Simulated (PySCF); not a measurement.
**Telling isomers of C4H5FO3Si apart by NMR**

Computational details: structure optimised with GFN2-xTB, shielding tensors at PBE0/pcSseg-1 (GIAO), in PySCF 2.14 (no relativistic terms, one conformer, equivalent nuclei averaged, no solvent).

Scale: TMS for $^{1}$H, $^{13}$C (reference shieldings calculated alike). Splittings of carbon signals by F and P are missing where no couplings were computed. Where no couplings were computed, multiplicities follow the n + 1 count of equivalent neighbours, and m marks all less simple cases (inequivalent or close neighbours, rings, F or P nearby). Shifts are as computed. Against solution values, carbons near 30 ppm lie about +3 ppm off and those near 130 ppm about +5 ppm. Of 1309 compounds with measured shifts, 239 miss one by over three times the rms of a fit or turn the order of signals round; such compounds aren't used in these exercises. OH and NH positions are gas-phase values without hydrogen bonding to other molecules.

(1) Tabulate the signals of `O=C/C=C(/F)[SiH2]OC=O`, `O=C1OCOC=C1[SiH2]F`, `O=CO[C@@H]1C=C(F)[SiH2]O1`, `O=CC1=C(O[SiH2]O)[C@@H]1F` and their relative energies.

(2) What is the quickest way to tell O=C1OCOC=C1[SiH2]F from O=CC1=C(O[SiH2]O)[C@@H]1F?

(3) What is the quickest way to tell O=C/C=C(/F)[SiH2]OC=O from O=CO[C@@H]1C=C(F)[SiH2]O1?

(4) What is the quickest way to tell O=C/C=C(/F)[SiH2]OC=O from O=C1OCOC=C1[SiH2]F?

Answers

(1) 
```json
{"SMILES": "O=C/C=C(/F)[SiH2]OC=O", "carbon types": "1×C 3×CH", "δC": "204.6, 200.8, 163.6, 127.8", "δH": "9.70 (m, 1H), 7.93 (s, 1H), 6.80 (m, 1H), 5.26 (m, 2H)", "E rel. (kcal/mol)": "29.9"}
{"SMILES": "O=C1OCOC=C1[SiH2]F", "carbon types": "2×C 1×CH 1×CH2", "δC": "172.5, 166.1, 107.8, 93.4", "δH": "7.36 (m, 1H), 5.93 (s, 2H), 5.46 (m, 2H)", "E rel. (kcal/mol)": "0.0"}
{"SMILES": "O=CO[C@@H]1C=C(F)[SiH2]O1", "carbon types": "1×C 3×CH", "δC": "182.0, 164.2, 131.0, 94.9", "δH": "8.21 (s, 1H), 7.57 (m, 1H), 6.29 (m, 1H), 5.42 (m, 1H), 5.19 (m, 1H)", "E rel. (kcal/mol)": "28.2"}
{"SMILES": "O=CC1=C(O[SiH2]O)[C@@H]1F", "carbon types": "2×C 2×CH", "δC": "186.4, 166.2, 94.6, 70.7", "δH": "10.46 (br s, 1H), 9.49 (m, 1H), 5.43 (m, 1H), 5.35 (d, 1H), 5.11 (d, 1H)", "E rel. (kcal/mol)": "40.7"}
```

Energies are electronic energies at PBE0/pcSseg-1 on these geometries, without zero-point or thermal terms, each for the one conformer computed, which needn't be the lowest.

(2) Both give the same number of carbon signals, but DEPT or the intensities differ. The first has an sp3 carbon bearing two oxygens (CH2) at 93.4 ppm, the second a three-membered-ring carbon (CH) at 70.7 ppm. Their most deshielded carbons lie at 172.5 and 186.4 ppm. In the proton spectra the most deshielded non-exchanging signals are 7.36 (m, 1H) and 9.49 (m, 1H).

(3) Both give the same number of carbon signals, with the same numbers of each carbon type, so the positions decide. The first has an aldehyde carbonyl carbon (CH) at 200.8 ppm, the second an sp3 carbon bearing two oxygens (CH) at 94.9 ppm. Their most deshielded carbons lie at 204.6 and 182.0 ppm. In the proton spectra the most deshielded non-exchanging signals are 9.70 (m, 1H) and 8.21 (s, 1H).

(4) Both give the same number of carbon signals, but DEPT or the intensities differ. The first has an α carbon of a C=C–C=O unit (CH) at 127.8 ppm, the second a β carbon of an enol-ether or enamine type C=C (C) at 107.8 ppm. Their most deshielded carbons lie at 204.6 and 172.5 ppm. In the proton spectra the most deshielded non-exchanging signals are 9.70 (m, 1H) and 7.36 (m, 1H).

Timing: 4 timed runs behind this (PBE0/pcSseg-1 NMR shielding; inputs of 14 atoms) needed 42 to 53 s of wall time each, on one thread of Arm Neoverse N1 or Arm Neoverse V1. The hosts were shared with other jobs.
